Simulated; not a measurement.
One start relaxed at several levels (unnamed code in def2-TZVP; the program runs unrestricted): CuH2, multiplicity 4.

```xyz
3

Cu     0.0340     0.0043    -0.2722
H      1.5534    -0.0087     0.1404
H     -1.5874     0.0044     0.1318
```
Charge 0, spin multiplicity 4.

Bonds are judged by distance (1.2 times the sum of covalent radii, 1.32 for bridging hydrogen, 1.5 where pieces are held stiffly; atoms across a flat four-ring of two O, N, S or halogen bridges, and doubly bridged s-block atoms, are not joined).

The multiplicity alone is fixed; the levels may sit in different spatial states. CCSD(T) was run as well and is left out as doubtful (T1 = 0.067).

| level | first stationary point | lowering from it (kcal/mol) | final structure | point group | Cu–H bonds (Å) | lowest mode (cm⁻¹) | rough cost (core-s, shared machine) |
|---|---|---|---|---|---|---|---|
| PBE | minimum | 0.0 | same bonds, bent, 68°, with the ligands H···H only 1.94 Å apart | C2v | 1.745 | 572 | 40 |
| r2SCAN | minimum | 0.0 | same bonds, bent, 63°, with the ligands H···H only 1.77 Å apart | C2v | 1.705 to 1.706 | 673 | 60 |
| B3LYP (VWN5) | minimum | 0.0 | same bonds, bent, 61°, with the ligands H···H only 1.76 Å apart | C2v | 1.737 | 680 | 40 |
| PBE0 | minimum of the loosely bound pieces | 0.0 | separated CuH + H (closest contact H···H 3.6 Å) | Cs | 1.574 | 43 | 40 |

PBE: At this level the state lies 92.1 kcal/mol above the end found at multiplicity 2.
PBE, r2SCAN, B3LYP (VWN5): At the end point <S²> = 3.76.
r2SCAN: At this level the state lies 86.0 kcal/mol above the end found at multiplicity 2.
B3LYP (VWN5): At this level the state lies 90.2 kcal/mol above the end found at multiplicity 2.
PBE0: At this level the state lies 84.0 kcal/mol above the end found at multiplicity 2.
PBE0: At the end point <S²> = 3.75.
PBE0: Which piece holds the spin is not read from the run.
PBE0: Distances between the pieces and their soft modes are only loosely converged.
